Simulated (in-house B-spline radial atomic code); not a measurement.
Configurations of Po VII (Po6+), with energies counted from [Xe] 4f14 5d10. Level of theory: Dirac-Hartree-Fock, average of configuration, Fermi nucleus of rms radius 5.5628 fm; calculated with an all-electron radial atomic-structure program (B-spline basis). Energies include first-order Breit, QED and recoil terms.

Occupations are held fixed; configurations that lie above the ionisation limit could autoionise.

```json
{"configuration": "[Xe] 4f14 (5d3/2)4 (5d5/2)5 (6p3/2)1", "E - E(ref) (eV)": "42.419", "highest orbital": "6p3/2", "its <r> (bohr)": "2.15"}
{"configuration": "[Xe] 4f14 (5d3/2)3 (5d5/2)6 (6g9/2)1", "E - E(ref) (eV)": "92.621", "highest orbital": "6g9/2", "its <r> (bohr)": "6.124"}
{"configuration": "[Kr] 4d10 4f14 5s2 (5p1/2)2 (5p3/2)3 5d10 (6g9/2)1", "E - E(ref) (eV)": "166.69", "highest orbital": "6g9/2", "its <r> (bohr)": "6.119"}
{"configuration": "[Xe] (4f5/2)6 (4f7/2)7 5d10 (7p1/2)1", "E - E(ref) (eV)": "218.91", "highest orbital": "7p1/2", "its <r> (bohr)": "3.595"}
{"configuration": "[Xe] (4f5/2)5 (4f7/2)8 5d10 9s1", "E - E(ref) (eV)": "244.72", "highest orbital": "9s1/2", "its <r> (bohr)": "7.527"}
{"configuration": "[Kr] (4d3/2)4 (4d5/2)5 4f14 5s2 5p6 5d10 (7f5/2)1", "E - E(ref) (eV)": "533.7", "highest orbital": "7f5/2", "its <r> (bohr)": "6.082"}
{"configuration": "[Kr] (4d3/2)3 (4d5/2)6 4f14 5s2 5p6 5d10 (9g7/2)1", "E - E(ref) (eV)": "571.68", "highest orbital": "9g7/2", "its <r> (bohr)": "15.64"}
```

(1) Order these further configurations by energy, lowest first.
A. [Kr] 4d10 4f14 5s2 (5p1/2)2 (5p3/2)3 5d10 (7f5/2)1
B. [Kr] (4d3/2)4 (4d5/2)5 4f14 5s2 5p6 5d10 (6p3/2)1
C. [Xe] (4f5/2)6 (4f7/2)7 5d10 (9d3/2)1
D. [Xe] (4f5/2)6 (4f7/2)7 5d10 (9p1/2)1
E. [Xe] 4f14 (5d3/2)4 (5d5/2)5 (9g7/2)1

(2) How far above the reference does [Kr] 4d10 4f14 5s2 (5p1/2)2 (5p3/2)3 5d10 (8f5/2)1 lie?

(3) How far above the reference does [Kr] (4d3/2)3 (4d5/2)6 4f14 5s2 5p6 5d10 (9f5/2)1 lie?

Results:

(1) E (99.442 eV), A (164.92 eV), D (240.48 eV), C (243.53 eV), B (488.3 eV).

(2) 170.62 eV; its least bound orbital is 8f5/2 with <r> = 8.787 bohr.

(3) 568.75 eV; its least bound orbital is 9f5/2 with <r> = 11.84 bohr.

Timing: 15 timed runs behind this took 1.5 to 2.2 s of wall time each (median 1.8 s), on one thread (processor not recorded).
